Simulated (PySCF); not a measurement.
An unknown is described by computed data only.

Formula: C4H7F3Ge.

| Property | Result |
| --- | --- |
| 13C NMR | chemical shifts (computed TMS as zero) by class: 144.6 (1 C), 140.8 (1 C), 118.7 (1 C), 23.3 (1 C) ppm [GIAO HF/pcSseg-1] |
| Rotational structure | rotational constants A, B, C: 2.230, 0.984, 0.880 GHz [PBE0-D3(BJ)/def2-SVP] |
| UV, first state | lowest singlet excitation: 6.85 eV (181 nm, f = 0.003) [TDDFT CAM-B3LYP/def2-SVPD] |
| Dipole | 2.68 D [CAM-B3LYP/def2-SVPD] |
| Triplet | lowest triplet excitation (Tamm–Dancoff): 4.21 eV [TDA CAM-B3LYP/def2-SVPD] |
| Polarisability | 82.2 au [CAM-B3LYP/def2-SVPD] |
| NMR, other nuclei | isotropic shieldings of nuclei other than C and H, by class: 291 (3 F), 1613 (1 Ge) ppm [GIAO HF/pcSseg-1] |
| 1H NMR | chemical shifts (computed TMS as zero) by class: 6.19 (1 H), 5.79 (1 H), 4.24 (2 H), 2.15 (3 H) ppm [GIAO HF/pcSseg-1] |
| Couplings | largest of the computed one-bond spin–spin couplings (means over like bonds): 19F–13C -398.9 (×3), 13C–1H +171.2, 13C–1H +164.6, 13C–1H +134.8 (×3), 13C–13C +71.5, 13C–13C +41.4 Hz [B3LYP/pcJ-1 (pcSseg-1 on Ge), spin–dipole term left out for some pairs] |
| Valence photoelectron | vertical ionisation energy: 9.97 eV [ΔSCF CAM-B3LYP/def2-SVPD] |

Electronic properties: PySCF, gas phase, density fitting. Levels stand in brackets. Isolated species at its PBE0-D3(BJ)/def2-SVP geometry (one conformer only). The calculation is non-relativistic and has no spin–orbit coupling, an omission that weighs most on germanium. Each NMR value is the plain mean over a class of atoms that symmetry, rotation or inversion makes alike.

**Question.** Propose a structure and show how it fits.

**Answer.** Numbering: `[CH2:1]=[C:2]([CH3:3])[GeH2:4][C:5]([F:6])([F:7])[F:8]`. 4 carbons fall into 4 classes; from least to most shielded: fully substituted alkene carbon [C2] (144.6 ppm), terminal =CH2 carbon [C1] (140.8 ppm), CF3 carbon [C5] (118.7 ppm), allylic carbon [C3] (23.3 ppm). Hydrogen classes from least to most shielded: 1 H on a terminal =CH2 carbon, C1 (6.19 ppm), 1 H on a terminal =CH2 carbon, C1 (5.79 ppm), 2 H on a germanium bonded to 2 C and 2 H, Ge4 (4.24 ppm), 3 H on an allylic carbon, C3 (2.15 ppm). The other shieldings belong to: 291 ppm, fluorine of a CF3 group [F6/F7/F8]; 1613 ppm, germanium bonded to 2 C and 2 H [Ge4]. The couplings run between: -398.9 Hz, fluorine of a CF3 group [F6] and CF3 carbon [C5] (with 2 like pairs); +171.2 Hz, terminal =CH2 carbon [C1] and its hydrogen; +164.6 Hz, terminal =CH2 carbon [C1] and its hydrogen; +134.8 Hz, allylic carbon [C3] and its hydrogen (with 2 like pairs); +71.5 Hz, terminal =CH2 carbon [C1] and fully substituted alkene carbon [C2]; +41.4 Hz, fully substituted alkene carbon [C2] and allylic carbon [C3]. The first electron is taken from the HOMO, whose largest Löwdin shares are 0.36 on the terminal =CH2 carbon, 0.33 on the fully substituted alkene carbon, 0.08 on the allylic carbon and 0.05 on the germanium bonded to 2 C and 2 H. The optimised geometry has point group C1 and is an asymmetric top. Structure: `F[C](F)([GeH2][C](=C)C)F`. Computed isomers that give other values at the same levels: `C=C[CH2][GeH2][C](F)(F)F` (13C chemical shifts (computed TMS as zero) by class: 142.4 (1 C), 122.5 (1 C), 118.9 (1 C), 12.9 (1 C) ppm). The assignments are read from this structure; whether some other isomer fits the data as well wasn't checked. NMR values of atoms bound to Ge lack the spin–orbit term that these neighbours bring.

Conformer computed: `[CH2:1]=[C:2]([CH3:3])[GeH2:4][C:5]([F:6])([F:7])[F:8]`: C1–C2–Ge4–C5 117°, C2–Ge4–C5–F6 54°.

Cost: 5 timed runs behind this (inputs of 15 atoms) took 16 s to 3.6 min of wall time each (median 2.3 min), on one thread of Arm Neoverse V1 or Arm Neoverse V2. For example: HF/pcSseg-1 NMR shielding (2 runs), 16 to 17 s each; PBE0-D3(BJ)/def2-SVP geometry optimisation, 2.3 min; TDDFT CAM-B3LYP/def2-SVPD, 3.6 min. Each time covers all that its run computed. The hosts were shared, so the times are rough.
